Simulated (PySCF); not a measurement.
A PySCF script (with the pyscf-properties extension) for the NMR shieldings of SMILES C[Si](C)([GeH3])c1ccco1, C6H12GeOSi, on a GFN2-xTB geometry:

```python
import basis_set_exchange as bse
import numpy as np
from pyscf import gto, dft
from pyscf.prop import nmr

atoms = """
C    -1.710764   -0.243054    1.777336
Si   -0.942619   -0.132613    0.036327
C    -1.607193   -1.549554   -1.052837
Ge   -1.117574    1.993291   -0.958997
C     0.934858   -0.216716    0.136676
C     1.903479   -1.072744    0.581560
C     3.147299   -0.454331    0.318982
C     2.851757    0.737576   -0.269596
O     1.527467    0.887341   -0.382340
H    -1.481303   -1.191343    2.253506
H    -2.791794   -0.150692    1.726185
H    -1.341013    0.549976    2.420985
H    -2.686366   -1.482207   -1.155804
H    -1.175970   -1.511703   -2.049253
H    -1.375742   -2.521704   -0.628054
H    -0.490726    3.108817   -0.178968
H    -2.513271    2.503625   -1.204897
H    -0.482722    2.100775   -2.312144
H     1.744817   -2.027680    1.039937
H     4.122972   -0.839679    0.536862
H     3.475491    1.529563   -0.635940
"""
names = dict.fromkeys(["C", "Si", "Ge", "O", "H"], "pcSseg-1")
basis = {el: gto.basis.parse(bse.get_basis(n, elements=[el], fmt="nwchem")) for el, n in names.items()}
mol = gto.M(atom=atoms, basis=basis, charge=0, verbose=0)
mf = dft.RKS(mol, xc="PBE0")
mf.grids.level = 2
mf.grids.alignment = dft.numint.BLKSIZE   # the property module wants whole blocks of grid points
mf.conv_tol = 1e-9
mf.kernel()

calc = nmr.RKS(mf)   # GIAO
C = mf.mo_coeff
Co = C[:, mf.mo_occ > 0]
resp = mf.gen_response(singlet=True, hermi=2)
def vind(x):   # induced exchange potential for any number of trial vectors
    d = np.einsum("pi,xij,qj->xpq", C, 2 * x.reshape(-1, C.shape[1], Co.shape[1]), Co, optimize=True)
    return np.einsum("xpq,pi,qj->xij", resp(d - d.transpose(0, 2, 1)), C, Co, optimize=True).ravel()
mo1, _ = nmr.rhf.solve_mo1(calc, with_cphf=vind)
sigma = calc.kernel(mo1)
for i, s in enumerate(sigma):   # ppm
    print("%2d %-2s %9.2f" % (i, mol.atom_pure_symbol(i), np.trace(s) / 3))
```

Task: What does it print?

Result: 
```
 0 C     186.53
 1 Si    367.44
 2 C     186.25
 3 Ge   1701.62
 4 C      25.71
 5 C      61.37
 6 C      68.74
 7 C      36.05
 8 O       5.60
 9 H      31.12
10 H      31.41
11 H      31.33
12 H      31.42
13 H      31.33
14 H      31.12
15 H      28.36
16 H      28.75
17 H      28.37
18 H      24.69
19 H      24.94
20 H      24.02
```

These numbers come from an equivalent density-fitted implementation of the same equations, which agrees with the script to about 0.01 ppm for H and up to a few tenths of a ppm for heavy atoms, so last digits may differ.

Relativistic effects, spin–orbit coupling among them, are left out; they matter for Ge and for the light atoms bonded to it.

Size and cost of the density-fitted run: 244 basis functions, 53 s wall time on 1 thread of an Arm Neoverse V2, shared host; peak memory 1.2 GiB.
